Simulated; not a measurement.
Values are calculated unless marked as measured or tabulated.
U64+, configuration [Ar] 3d10.

Code: a radial shooting solver on a logarithmic mesh with Libxc functionals. Model: Dirac Kohn-Sham, PBE, spin-unpolarised, spherical densities, point nucleus.

Energy parts (hartree):
| part | energy |
|---|---|
| total | -24434.6945 |
| kinetic | 30611.5229 |
| electron-nucleus | -58397.5272 |
| Hartree | 3672.6187 |
| exchange-correlation | -321.3090 |

Orbitals (lengths in bohr, moments of r in powers of bohr; <r^-3> diverges for s and p1/2; r(90%) holds 90 % of the orbital's charge):
| orbital | occ. | eigenvalue (hartree) | <r^4> | <r> | r(90%) | <r^-3> |
|---|---|---|---|---|---|---|
| 1s1/2 | 2 | -4409.013 | 1.951e-07 | 0.01363 | 0.0253 | - |
| 2s1/2 | 2 | -943.2111 | 0.00002619 | 0.05634 | 0.0891 | - |
| 2p1/2 | 2 | -915.5263 | 0.00001497 | 0.04562 | 0.0772 | - |
| 2p3/2 | 4 | -773.8628 | 0.00002816 | 0.05578 | 0.0906 | 35590 |
| 3s1/2 | 2 | -340.3509 | 0.0008550 | 0.1441 | 0.212 | - |
| 3p1/2 | 2 | -328.2708 | 0.0007175 | 0.1351 | 0.204 | - |
| 3p3/2 | 4 | -293.9833 | 0.001102 | 0.1519 | 0.227 | 9349 |
| 3d3/2 | 4 | -275.7670 | 0.0006751 | 0.1305 | 0.202 | 1671 |
| 3d5/2 | 6 | -268.6617 | 0.0007625 | 0.1355 | 0.208 | 1288 |
| 4s1/2 | 0 | -171.2111 | 0.01122 | 0.2823 | 0.400 | - |
| 4p1/2 | 0 | -165.9445 | 0.01068 | 0.2765 | 0.396 | - |
| 4p3/2 | 0 | -153.6243 | 0.01452 | 0.2996 | 0.427 | 3501 |

The highest occupied level is 3d5/2 at -7310.7 eV. The density falls to 0.001 e/bohr^3 at r = 0.51 bohr.

The calculation behind this took 0.08 s (wall time) on one thread (processor not recorded).
